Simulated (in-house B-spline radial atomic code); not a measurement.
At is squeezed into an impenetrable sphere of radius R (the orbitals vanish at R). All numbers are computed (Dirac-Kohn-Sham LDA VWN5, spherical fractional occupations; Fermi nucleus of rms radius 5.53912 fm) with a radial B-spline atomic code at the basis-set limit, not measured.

Energies in eV above the free atom in [Xe] 4f14 5d10 6s2 6p5:

```csv
R (bohr),highest level (eV),[Xe] 4f14 5d10 6s2 6p5,[Xe] 4f14 5d10 5f1 6s1 6p5,[Kr] 4d10 4f14 5s2 5p5 5d10 5f1 6s2 6p5
8.87,-6.02,0.01973,26.6,129.2
5.57,-4.62,1.7,32.48,134.5
5.35,-4.25,2.307,33.54,135.5
4.22,-0.0308,11.71,46.09,146.9
3.76,4.07,23.69,59.92,160
3.08,17.3,72.8,112.1,211.8
2.6,40,176.8,217,319.6
2.18,85.4,425,460.3,575.2
1.79,185,1078,1089,1245
1.32,539,4057,3940,4282
```

Question: Does [Xe] 4f14 5d10 5f1 6s1 6p5 fall below [Xe] 4f14 5d10 6s2 6p5 under compression?

Answer: Yes, between R = 1.79 and 1.32 bohr the order changes (near 1.75 bohr by linear interpolation).

Question: Does [Kr] 4d10 4f14 5s2 5p5 5d10 5f1 6s2 6p5 fall below [Xe] 4f14 5d10 6s2 6p5 under compression?

Answer: No, it stays above over the whole range.

The highest level is first positive in the row R = 3.76 bohr, pushed up by confinement above the zero of the free ion's potential. Each configuration is held fixed and needn't be the lowest in the sphere.

Timing: 31 timed runs behind this needed 1.1 to 2.4 s of wall time each (median 1.3 s), on one thread (processor not recorded).
